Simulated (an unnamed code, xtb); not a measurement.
**C8H7B: 5 structures ranked**

5 gas-phase structures of C8H7B, from a drawn sample of its isomers (lower ones may exist). Each was relaxed with GFN2-xTB:

A. `Bc1ccccc1C#C`, a singlet
B. `C#CC1=CC=CBC=C1`, a singlet
C. `C#CB1C=CC=CC=C1`, a singlet
D. `C#CC=C1C=CBC=C1`, a singlet
E. `C#CC1=CBC=CC=C1`, a singlet

Q: Make a reasoned guess at their ranking by r2SCAN-D4/def2-SVP single-point energy.

A: Calculated order at r2SCAN-D4/def2-SVP: C (0.0), A (5.6), B (15.4), E (15.4), D (15.9) kcal/mol. Less than 1 kcal/mol parts B and E; E and D, so the order within those pairs means little.

Energies above the lowest of each column, in kcal/mol; the last columns are at B3LYP-D3(BJ)/def2-SVP geometries (a dash: not run or not comparable):

```tsv
structure	GFN2-xTB	HF/STO-3G	r2SCAN-D4/def2-SVP	B3LYP-D3(BJ)/def2-SVP	CCSD(T)/def2-SVP + ΔMP2/def2-TZVPP
C	28.7	7.6	0.0	0.0	0.0
A	0.0	0.0	5.6	4.9	3.9
B	25.0	22.1	15.4	14.8	15.4
E	25.0	21.7	15.4	14.9	–
D	25.9	23.3	15.9	16.2	–
```

CCSD(T)/def2-SVP + ΔMP2/def2-TZVPP puts C lowest of those it was run on; GFN2-xTB picks A, HF/STO-3G picks A. Flexible structures stand in one conformer each, not always the lowest. Frequencies (GFN2-xTB) were run for A, B, C alone. ΔMP2 is the change of the MP2 energy from the smaller to the larger basis.

Over these structures GFN2-xTB departs from r2SCAN-D4/def2-SVP by 7.3 kcal/mol on average once a common shift is removed. The r2SCAN-D4/def2-SVP energy: about 2.4 s on a shared host (unnamed code).

Hardware for the timed runs behind this: 4 threads of Arm Neoverse V1. The machines were shared, and the unnamed code was a development build.
